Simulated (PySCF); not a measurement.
B(F)2(OH)(NH3) (BF₂H₄NO), SMILES N.B(F)(F)O (of its parts, which are bonded in the computed structure), neutral, multiplicity 1.

Geometry: B3LYP-D3(BJ)/def2-SVP. Other conformers were not sampled.

Method: PySCF with B3LYP-D3(BJ)/def2-SVP.

Harmonic, unscaled wavenumbers; measured fundamentals usually lie a few per cent lower.

Question: List the normal modes with their intensities. (An estimate is asked for; the answer gives what the named calculation found.)

Answer: 
```json
[
 {"mode": "1", "ν (cm⁻¹)": "67", "IR (km/mol)": "1.4", "Raman (Å⁴/amu)": "0.1", "depolarisation": "0.75", "moving atoms (share of kinetic energy)": "H 97 %"},
 {"mode": "2", "ν (cm⁻¹)": "151", "IR (km/mol)": "81.5", "Raman (Å⁴/amu)": "2.7", "depolarisation": "0.75", "moving atoms (share of kinetic energy)": "H 85 %, F 14 %"},
 {"mode": "3", "ν (cm⁻¹)": "283", "IR (km/mol)": "53.8", "Raman (Å⁴/amu)": "0.2", "depolarisation": "0.75", "moving atoms (share of kinetic energy)": "F 40 %, H 34 %, N 16 %"},
 {"mode": "4", "ν (cm⁻¹)": "284", "IR (km/mol)": "23.1", "Raman (Å⁴/amu)": "0.1", "depolarisation": "0.47", "moving atoms (share of kinetic energy)": "H 28 %, O 27 %, F 25 %, N 18 %"},
 {"mode": "5", "ν (cm⁻¹)": "446", "IR (km/mol)": "8.1", "Raman (Å⁴/amu)": "1.4", "depolarisation": "0.59", "moving atoms (share of kinetic energy)": "N 54 %, F 18 %, H 18 %, O 10 %"},
 {"mode": "6", "ν (cm⁻¹)": "460", "IR (km/mol)": "1.7", "Raman (Å⁴/amu)": "0.6", "depolarisation": "0.71", "moving atoms (share of kinetic energy)": "F 64 %, O 17 %, H 10 %, B 8 %"},
 {"mode": "7", "ν (cm⁻¹)": "464", "IR (km/mol)": "9.9", "Raman (Å⁴/amu)": "0.4", "depolarisation": "0.75", "moving atoms (share of kinetic energy)": "F 46 %, O 39 %"},
 {"mode": "8", "ν (cm⁻¹)": "643", "IR (km/mol)": "123.4", "Raman (Å⁴/amu)": "3.4", "depolarisation": "0.06", "moving atoms (share of kinetic energy)": "B 40 %, F 24 %, H 22 %"},
 {"mode": "9", "ν (cm⁻¹)": "790", "IR (km/mol)": "0.1", "Raman (Å⁴/amu)": "1.7", "depolarisation": "0.75", "moving atoms (share of kinetic energy)": "H 63 %, N 20 %, F 17 %"},
 {"mode": "10", "ν (cm⁻¹)": "803", "IR (km/mol)": "10.7", "Raman (Å⁴/amu)": "1.4", "depolarisation": "0.74", "moving atoms (share of kinetic energy)": "H 61 %, N 20 %, F 10 %"},
 {"mode": "11", "ν (cm⁻¹)": "855", "IR (km/mol)": "122.5", "Raman (Å⁴/amu)": "0.9", "depolarisation": "0.19", "moving atoms (share of kinetic energy)": "F 37 %, O 32 %, B 18 %, H 11 %"},
 {"mode": "12", "ν (cm⁻¹)": "1090", "IR (km/mol)": "183.6", "Raman (Å⁴/amu)": "2.3", "depolarisation": "0.67", "moving atoms (share of kinetic energy)": "H 61 %, B 27 %, O 9 %"},
 {"mode": "13", "ν (cm⁻¹)": "1222", "IR (km/mol)": "332.3", "Raman (Å⁴/amu)": "0.0", "depolarisation": "–", "moving atoms (share of kinetic energy)": "B 76 %, F 18 %"},
 {"mode": "14", "ν (cm⁻¹)": "1273", "IR (km/mol)": "207.0", "Raman (Å⁴/amu)": "1.2", "depolarisation": "0.42", "moving atoms (share of kinetic energy)": "H 78 %, N 18 %"},
 {"mode": "15", "ν (cm⁻¹)": "1278", "IR (km/mol)": "402.2", "Raman (Å⁴/amu)": "0.5", "depolarisation": "0.19", "moving atoms (share of kinetic energy)": "B 72 %, O 14 %"},
 {"mode": "16", "ν (cm⁻¹)": "1602", "IR (km/mol)": "22.6", "Raman (Å⁴/amu)": "6.9", "depolarisation": "0.75", "moving atoms (share of kinetic energy)": "H 95 %"},
 {"mode": "17", "ν (cm⁻¹)": "1611", "IR (km/mol)": "18.5", "Raman (Å⁴/amu)": "6.7", "depolarisation": "0.75", "moving atoms (share of kinetic energy)": "H 95 %"},
 {"mode": "18", "ν (cm⁻¹)": "3460", "IR (km/mol)": "18.1", "Raman (Å⁴/amu)": "84.6", "depolarisation": "0.01", "moving atoms (share of kinetic energy)": "H 98 %"},
 {"mode": "19", "ν (cm⁻¹)": "3585", "IR (km/mol)": "56.4", "Raman (Å⁴/amu)": "37.8", "depolarisation": "0.75", "moving atoms (share of kinetic energy)": "H 92 %, N 8 %"},
 {"mode": "20", "ν (cm⁻¹)": "3588", "IR (km/mol)": "55.3", "Raman (Å⁴/amu)": "40.5", "depolarisation": "0.75", "moving atoms (share of kinetic energy)": "H 92 %, N 8 %"},
 {"mode": "21", "ν (cm⁻¹)": "3878", "IR (km/mol)": "53.1", "Raman (Å⁴/amu)": "93.9", "depolarisation": "0.29", "moving atoms (share of kinetic energy)": "H 94 %"}
]
```
